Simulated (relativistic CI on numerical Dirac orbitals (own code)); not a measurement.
# Level scheme of Fm¹⁰⁺

Computed by Dirac-Coulomb-Breit CI, orbitals from a KLI potential per configuration, QED by a radiative potential, unscaled Slater integrals (own radial code, finite nucleus).

CI space (outside the closed core [Xe] 4f14 5d10): 5f⁴6s²6p⁶, 5f⁶6s²6p⁴, 5f⁶6s6p⁵, 5f⁶6p⁶, 5f⁵6s6p⁶, 5f³6s²6p⁶6d, 5f³6s²6p⁶5g, 5f³6s²6p⁶7s, 5f³6s²6p⁶7p, 5f²6s²6p⁶7s², 5f³6s²6p⁶8s, 5f⁴6p⁶7s². Levels of other configurations are missing.

```
No.  Configuration  Term   J  E (cm⁻¹)   %  Next component (%)  Lifetime (s)
 41      5f⁶6s²6p⁴    ⁷G   4   49390.2  14               12 ⁵G      8.04e-03
 42      5f⁶6s²6p⁴    ⁵F   1   50088.4  23               21 ⁵D      2.76e-03
 43      5f⁶6s²6p⁴    ⁵K   9   50159.9  15               15 ⁵L      3.71e-02
 44      5f⁶6s²6p⁴    ⁵K   6   50429.3  12               11 ⁷K      5.19e-03
 45      5f⁶6s²6p⁴    ⁷H   7   50735.2  17               14 ⁵I      6.01e-03
 46      5f⁶6s²6p⁴    ⁵G   5   50806.8  13               12 ⁷F      1.07e-02
 47      5f⁶6s²6p⁴    ⁷D   3   51082.4  16               14 ⁵F      2.98e-03
 48      5f⁶6s²6p⁴    ⁷F   4   52280.0  16               14 ⁵D      5.31e-03
 49      5f⁶6s²6p⁴    ⁵M   8   52858.8  12               12 ⁷M      1.05e-02
 50      5f⁶6s²6p⁴    ⁵F   3   52878.4  15               12 ⁷G      5.77e-03
 51      5f⁶6s²6p⁴    ⁷F   0   53042.5  44               37 ⁵D      4.04e-03
 52      5f⁶6s²6p⁴    ⁵I   6   53367.3  13               10 ⁷K      6.10e-03
 53      5f⁶6s²6p⁴    ⁵G   5   53813.8  19               18 ⁷F      6.57e-03
 54      5f⁶6s²6p⁴    ⁵G   4   54339.8  14               10 ⁵H      3.27e-03
 55      5f⁶6s²6p⁴    ⁷K   7   54563.9  28               14 ⁷L      1.15e-02
 56      5f⁶6s²6p⁴    ⁷G   2   54630.0  20               17 ⁵F      6.86e-03
 57      5f⁶6s²6p⁴    ⁷M  10   54636.9  26               16 ⁵L      2.47e-01
 58      5f⁶6s²6p⁴    ⁷F   0   55229.5  47               23 ⁵D      2.16e-03
 59      5f⁶6s²6p⁴    ⁷M  12   55749.0  47               36 ⁵N              
 60      5f⁶6s²6p⁴    ⁵H   3   55765.4  23               23 ⁷I      6.30e-03
 61      5f⁶6s²6p⁴    ⁷F   4   56020.3  11               10 ⁵F      8.48e-03
 62      5f⁶6s²6p⁴    ⁵H   5   56124.4  12               12 ⁵G      4.62e-03
 63      5f⁶6s²6p⁴    ⁷H   6   56279.0  12               12 ⁵I      1.53e-02
 64      5f⁶6s²6p⁴    ⁷F   1   56377.1  24               19 ⁵F      3.23e-03
 65      5f⁶6s²6p⁴    ⁷M  11   57070.0  40               20 ⁵N      1.38e+00
 66      5f⁶6s²6p⁴    ⁷K   8   57126.4  24               13 ⁵L      2.50e-02
 67      5f⁶6s²6p⁴    ⁵G   3   57198.9  16               11 ⁷F      3.67e-03
 68      5f⁶6s²6p⁴    ⁵G   2   57481.2  22               19 ⁷F      5.13e-03
 69      5f⁶6s²6p⁴    ⁷F   6   57870.5  16               15 ⁵G      1.14e-02
 70      5f⁶6s²6p⁴    ⁵G   2   58347.5  17               14 ⁵F      7.33e-03
```

Energies count from the lowest computed level; lifetimes are radiative, by E1, M1, E2, M2 decay to levels of this space only.

The mean weight of the leading LS term, summed over parents, in these 30 levels is 21 %, and that of the leading jj configuration (from the same eigenvectors) 48 %, so jj coupling describes them better and the LS labels are nominal.

At this charge energies of transitions that change n are usually good to better than 1 %, and those within a shell (Δn = 0) to a few per cent. Terms inside the open d or f shell come out 10 to 20 % too wide with unscaled integrals. Levels and lines within the n = 5 or 6 shells can be off by up to 10 % or somewhat more, and those that change n by about 2 %, since core polarisation is missing. The computed lowest level isn't the tabulated ground level, which NIST ASD gives as 5f4 5I4.

LS names give the leading component of a level, which can be under half, so a name can repeat, a term be missing and a line seem to break the LS rules.

Time and hardware: the calculation behind this took 20 s of wall time on one thread (processor not recorded).
